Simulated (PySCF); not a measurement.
Method: PySCF with B3LYP-D3(BJ)/def2-TZVP // B3LYP-D3(BJ)/def2-SVP. Isolated molecules, 0 K electronic values unless said otherwise. B3LYP has the VWN-RPA correlation part, as in Gaussian. Excitations are Tamm–Dancoff values on a coarser integration grid. The basis has no diffuse functions, so Rydberg states are missing or too high.

Reference species: [B(Cl)3(NH3)] (neutral, multiplicity 1).

```json
{
  "T1 excitation (TDA)": "6.22 eV",
  "S1–T1 gap (TDA)": "0.03 eV"
}
```

Changed species: [B(Cl)3(CH3CN)] (adduct with CH3CN; the reference has adduct with NH3).

**Question.** Predict the effect on the T1 excitation (TDA) and S1–T1 gap (TDA).

**Answer.** the T1 excitation (TDA) falls by 1.47 eV, to 4.75 eV; the S1–T1 gap (TDA) goes up by 0.04 eV, to 0.07 eV.
